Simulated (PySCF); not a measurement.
Ga(H)3(SH2) (GaH5S), SMILES S.[GaH3] (of its parts, which are bonded in the computed structure), neutral, multiplicity 1. Atoms are numbered in the order given.

```xyz
7

Ga    -0.9206    -0.0039     0.0000
H     -1.0784     0.7750     1.3592
H     -1.0784     0.7750    -1.3592
H     -1.0427    -1.5751     0.0000
S      1.7396     0.1083     0.0000
H      1.9517    -0.7935     0.9737
H      1.9517    -0.7935    -0.9737
```

Geometry optimised at B3LYP-D3(BJ)/def2-TZVP.

All values below come from B3LYP-D3(BJ)/def2-TZVP run with PySCF.

Frequencies are harmonic and unscaled.

Problem. Estimate the vibrational spectrum. (An estimate is asked for; the answer gives what the named calculation found.)

Solution. 
```csv
mode,ν (cm⁻¹),IR (km/mol),Raman (Å⁴/amu),depolarisation,moving atoms (share of kinetic energy)
1,106,7.8,0.3,0.75,H 98 %
2,157,13.1,0.5,0.03,"S 66 %, Ga 32 %"
3,286,7.9,0.8,0.75,H 100 %
4,315,9.5,2.4,0.68,H 98 %
5,492,7.4,10.7,0.73,H 93 %
6,539,1.1,13.2,0.75,H 96 %
7,716,331.6,1.8,0.14,H 97 %
8,749,131.4,11.2,0.74,H 98 %
9,750,132.6,10.2,0.75,H 98 %
10,1210,0.4,10.9,0.73,H 97 %
11,1922,265.8,91.6,0.53,H 98 %
12,1927,269.1,82.0,0.75,H 98 %
13,1934,33.2,341.3,0.03,H 100 %
14,2677,4.5,118.2,0.07,H 97 %
15,2690,3.7,67.5,0.75,H 97 %
```
